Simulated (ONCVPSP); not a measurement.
# Pseudopotential generation for Cu: ONCV, PBEsol, scalar-relativistic.

ONCVPSP 4.0.1 input, shortened (lines: element, Z, core and valence counts, functional; n l f; lmax; l rc ep ncon nbas qcut; lloc lpopt rc5 dvloc0; l nproj debl; icmod fcfact rcfact), PBEsol, scalar-relativistic:

```
  Cu 29.00    4    3  -116133      upf
    1    0    2.00
    2    0    2.00
    2    1    6.00
    3    0    2.00
    3    1    6.00
    3    2   10.00
    4    0    1.00
    2
    0    2.50    0.00    5    9    3.20
    1    0.90    0.00    4    7   17.10
    2    1.50    0.00    4    9   11.20
    4    4    0.55    2.00
    0    2    2.90
    1    1    2.10
    2    2    1.50
    3    2.50    1.65
```

All-electron outer shells of the reference configuration (PBEsol, scalar-relativistic, ld1.x):

| shell | level (eV) | outermost node (bohr) | outermost maximum (bohr) |
| --- | --- | --- | --- |
| 3s | -114.40 | 0.29 | 0.61 |
| 3p | -72.00 | 0.26 | 0.62 |
| 3d | -5.06 | – | 0.60 |
| 4s | -4.61 | 0.89 | 2.27 |

What the tests gave:

```
Cutoffs needed             : 73 Ha and 96 Ha (the cutoffs (Ha) at which the residual kinetic energy of the hardest occupied pseudo-wave falls to 1 and 0.1 mHa per electron)
Ghost test                 : ghosts flagged at negative energy: s at -192.8 eV; no localised positive-energy state flagged; a true bound ghost makes a file unfit for plane-wave use
Configuration tests        : 1 of 4 tests not solved or not reliable
rms error of d²Exc/dni dnj : 3.27 mHa without and 1.22 mHa with the model core
```

Generation and tests took about 3.5 s on one core of a shared server CPU.
